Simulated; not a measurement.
`[CH3][Sb]([CH3])[OH]` + `[NH]=[Nb]([NH2])([F])[F]` → `[CH3][Sb]([NH2])[OH]` + `[CH3][Nb](=[NH])([F])[F]`  (redistribution)

Calculated with an electronic-structure code (gas phase, PBE0-D4/def2-TZVP geometries, no zero-point term in ΔE). CCSD(T)/CBS is the MP2 limit (def2-TZVPP, def2-QZVPP) plus CCSD(T) − MP2 in def2-TZVPP, frozen cores. DFT in def2-TZVPP. Elements past krypton have def2 core potentials. For Nb, Sb outer-core shells are correlated without core-valence functions, which leaves a few kJ/mol of doubt a bond. One conformer a species, not always the lowest.

| level | ΔE (kJ/mol) |
| --- | --- |
| r2SCAN-D4 | 81.8 |
| ωB97M-V | 80.3 |
| B2PLYP | 83.1 |
| r2SCAN | 81.6 |
| SCS-MP2/def2-TZVPP | 84.3 |
| CCSD/def2-TZVPP | 82.6 |
| SCS-MP2/def2-QZVPP | 82.9 |
| CCSD/CBS(def2) | 80.6 |

What does CCSD(T)/CBS give? (Best estimate.)

The calculation gave: +81.6 kJ/mol. The listed levels differ from it by 0.2, -1.3, 1.5, 0.0, 2.7, 1.0, 1.3, -1.0 kJ/mol.

Largest T1 diagnostic among the species: 0.020, so the coupled-cluster value is less sure than usual.

CCSD(T)/CBS has its own doubt, a few kJ/mol and more with outer-core shells, so smaller differences from it don't rank the levels.

Wall times of runs on species here (8 to 11 atoms): PBE0-D4/def2-TZVPP single point (4 runs), 1.9 to 2.5 s each; CCSD(T)/def2-TZVPP single point (4 runs), 2.5 to 3.1 min each. They ran on 4 threads of various Arm Neoverse and Intel Xeon processors. The hosts were shared, and the program was a development build.
